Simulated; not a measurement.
Reaction (cleavage of the B–B bond): `BBO` + `CCN[SiH3]` → `BN([SiH3])CC` + `BO`

Isolated molecules relaxed with PBE0-D4/def2-TZVP; ΔE leaves out vibrations. CBS: MP2 limit from def2 TZ/QZ plus the TZ coupled-cluster correction, frozen cores. This one scheme is used for every species. Functionals use def2-TZVPP. HSE06 is defined as in plane-wave codes. One conformer a species, not always the lowest.

`BBO`:

```xyz
7

B    -0.273   -1.080    0.474
B    -0.033    0.381   -0.300
O     0.925    1.271    0.065
H    -1.056   -1.201    1.374
H     0.256   -2.091    0.101
H    -0.755    0.656   -1.237
H     0.936    2.064   -0.477
```

`CCN[SiH3]`:

Z-matrix (Å, degrees):
```
C
C 1 1.516
H 1 1.092 2 110.6
H 1 1.093 2 111.0 3 120.8
H 1 1.094 2 110.8 3 -119.6
N 2 1.449 1 111.9 3 58.7
H 2 1.096 1 109.3 3 -60.7
H 2 1.100 1 109.4 3 -176.5
Si 6 1.715 2 123.6 1 -150.6
H 6 1.009 2 113.3 1 55.1
H 9 1.488 6 108.6 2 54.2
H 9 1.496 6 115.4 2 -65.4
H 9 1.486 6 107.4 2 174.2
```

`BN([SiH3])CC`:

Z-matrix (Å, degrees):
```
Si
N 1 1.749
H 1 1.488 2 110.4
H 1 1.488 2 109.2 3 117.7
H 1 1.479 2 109.1 3 -121.2
C 2 1.467 1 116.6 3 -56.6
B 2 1.396 1 122.5 3 124.2
C 6 1.517 2 112.5 1 88.2
H 6 1.097 2 109.3 1 -34.2
H 6 1.092 2 108.2 1 -150.1
H 7 1.200 2 119.1 1 177.7
H 7 1.197 2 119.6 1 -2.1
H 8 1.093 6 110.6 2 -179.1
H 8 1.092 6 111.4 2 -59.0
H 8 1.092 6 110.3 2 61.0
```

`BO`:

Cartesian coordinates in Å:
```
B 0.387 0.111 -0.123
O -0.563 -0.295 0.742
H 1.493 0.242 0.312
H 0.116 0.326 -1.274
H -1.433 -0.384 0.343
```

```tsv
level	ΔE (kcal/mol)
r2SCAN-D4	-40.0
r2SCAN0-D4	-40.1
HSE06-D4	-39.4
PBE	-38.3
r2SCAN0	-39.7
LC-ωPBE	-38.2
HF/def2-TZVPP	-37.3
SCS-MP2/def2-TZVPP	-42.4
```

(1) What does CCSD(T)/CBS give? (Estimate.)

Largest T1 diagnostic among the species: 0.014.

Results:

(1) The program gave: -41.2 kcal/mol. The listed levels differ from it by 1.2, 1.1, 1.8, 2.9, 1.5, 3.0, 3.9, -1.2 kcal/mol.

In def2-TZVPP, CCSD(T) changes the Hartree–Fock value by −4.6 kcal/mol (the triples alone add −1.2 kcal/mol) and MP2 changes it by −6.3 kcal/mol. The D4 term adds −2.0 kcal/mol with B3LYP and −1.1 kcal/mol with PBE0; it sums over pairs of atoms, weighted by their polarisabilities, and B3LYP, whose exchange is more repulsive, gets the larger term. Leaving LDA and LC-ωPBE aside and taking each functional with its dispersion term where it has one, the values, not all of them listed here, spread over 3.2 kcal/mol, from ωB97M-V to B97M-V. LDA lies −3.6 kcal/mol from PBE without D4.

B3LYP here is the variant with VWN-RPA as its local correlation; programs differ in this.

CCSD(T)/CBS has its own doubt, a few kJ/mol and more with outer-core shells, so smaller differences from it don't rank the levels.

Wall times of runs on species here (5 to 15 atoms): HSE06-D4/def2-TZVPP single point, 0.86 s on 2 threads; LC-wPBE/def2-TZVPP single point (2 runs), 1.3 to 9.6 s each on 2 to 4 threads; r2SCAN-D4/def2-TZVPP single point (4 runs), 1.5 to 14 s each on 2 to 4 threads; B97M-V/def2-TZVPP single point (4 runs), 2.5 to 22 s each on 2 to 4 threads; PBE0-D4/def2-TZVP relaxation (4 runs), 3.9 s to 1.7 min each on 2 to 4 threads; PBE0-D4/def2-TZVP vibrational analysis (4 runs), 13 s to 7.2 min each on 2 to 4 threads. They ran on various AMD EPYC and Arm Neoverse processors (where recorded). Some hosts were shared, so the times are rough. The program was a development build.
